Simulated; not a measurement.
Reactions of CH$_{8}$OSSi$_{2}$ (`OC([SiH3])([SiH3])S`).

Calculated with an electronic-structure code (gas phase, PBE0-D4/def2-TZVP geometries, no zero-point term in ΔE). CCSD(T)/CBS is the MP2 limit (def2-TZVPP, def2-QZVPP) plus CCSD(T) − MP2 in def2-TZVPP, frozen cores. This one scheme is used for every species. def2 core potentials past Kr. For Ge, In outer-core shells are correlated without core-valence functions, which leaves a few kJ/mol of doubt a bond. Scalar relativity is left out up to krypton. Each species was taken in one conformer, which may not be the lowest.

```json
{"reaction": "`OC([SiH3])([SiH3])S` + `O[Si]O` → `O[Si]O[SiH3]` + `OC([SiH3])S`", "MP2/CBS(def2) (kJ/mol)": "-89", "HF/CBS(def2) (kJ/mol)": "-130", "CCSD(T)/CBS(def2) (kJ/mol)": "-90"}
{"reaction": "`OC([SiH3])([SiH3])S` + H₂S → `OC([SiH3])(S)S` + SiH₄", "MP2/CBS(def2) (kJ/mol)": "47", "HF/CBS(def2) (kJ/mol)": "49", "CCSD(T)/CBS(def2) (kJ/mol)": "49"}
{"reaction": "`OC([SiH3])([SiH3])S` + `N=[C]1[CH2][GeH2]1` → `[SiH3]/N=[C]1/[CH2][GeH2]1` + `OC([SiH3])S`", "MP2/CBS(def2) (kJ/mol)": "-49", "HF/CBS(def2) (kJ/mol)": "-66", "CCSD(T)/CBS(def2) (kJ/mol)": "-46"}
{"reaction": "`OC([SiH3])([SiH3])S` → `CS[SiH2]O[SiH3]`", "MP2/CBS(def2) (kJ/mol)": "-374", "HF/CBS(def2) (kJ/mol)": "-411", "CCSD(T)/CBS(def2) (kJ/mol)": "-364"}
{"reaction": "`OC([SiH3])([SiH3])S` + `F[CH2][InH][F]` → `F[CH2][InH][SiH3]` + `OC(F)([SiH3])S`", "MP2/CBS(def2) (kJ/mol)": "118", "HF/CBS(def2) (kJ/mol)": "86", "CCSD(T)/CBS(def2) (kJ/mol)": "104"}
{"reaction": "`OC([SiH3])([SiH3])S` + H–F → `OC(F)([SiH3])S` + SiH₄", "MP2/CBS(def2) (kJ/mol)": "68", "HF/CBS(def2) (kJ/mol)": "12", "CCSD(T)/CBS(def2) (kJ/mol)": "53"}
{"reaction": "`OC([SiH3])([SiH3])S` → `OC([SiH3])S` + `[SiH2]`", "MP2/CBS(def2) (kJ/mol)": "265", "HF/CBS(def2) (kJ/mol)": "206", "CCSD(T)/CBS(def2) (kJ/mol)": "242"}
{"reaction": "`OC([SiH3])([SiH3])S` → `CO[SiH]([SiH3])S`", "MP2/CBS(def2) (kJ/mol)": "-215", "HF/CBS(def2) (kJ/mol)": "-249", "CCSD(T)/CBS(def2) (kJ/mol)": "-218"}
{"reaction": "`OC([SiH3])([SiH3])S` + `N[SiH](Cl)Cl` → `[SiH3]N[SiH](Cl)Cl` + `OC([SiH3])S`", "MP2/CBS(def2) (kJ/mol)": "-47", "HF/CBS(def2) (kJ/mol)": "-73", "CCSD(T)/CBS(def2) (kJ/mol)": "-48"}
{"reaction": "`OC([SiH3])([SiH3])S` → `O[SiH2]SC[SiH3]`", "MP2/CBS(def2) (kJ/mol)": "-258", "HF/CBS(def2) (kJ/mol)": "-268", "CCSD(T)/CBS(def2) (kJ/mol)": "-249"}
```

Largest T1 diagnostic: 0.015, for `F[CH2][InH][F]`.

Wall times of runs on species here (2 to 13 atoms): PBE0-D4/def2-TZVPP single point (19 runs), 0.15 to 14 s each on 2 to 4 threads; CCSD(T)/def2-QZVPP single point (6 runs), 0.75 s to 2.1 min each on 2 threads, plus one NVIDIA H100 GPU for one of the runs; MP2/def2-QZVPP single point (13 runs), 13 to 96 s each on 2 to 4 threads; PBE0-D4/def2-TZVP relaxation (19 runs), 0.6 s to 4.1 min each on 2 to 4 threads; PBE0-D4/def2-TZVP vibrational analysis (13 runs), 0.9 s to 10 min each on 2 to 4 threads; CCSD(T)/def2-TZVPP single point (19 runs), 0.25 s to 14 min each on 2 to 4 threads, plus one NVIDIA H100 GPU for 2 of the runs. They ran on various AMD EPYC, Arm Neoverse and Intel Xeon processors (where recorded). Some hosts and some GPUs were shared, and the program was a development build.
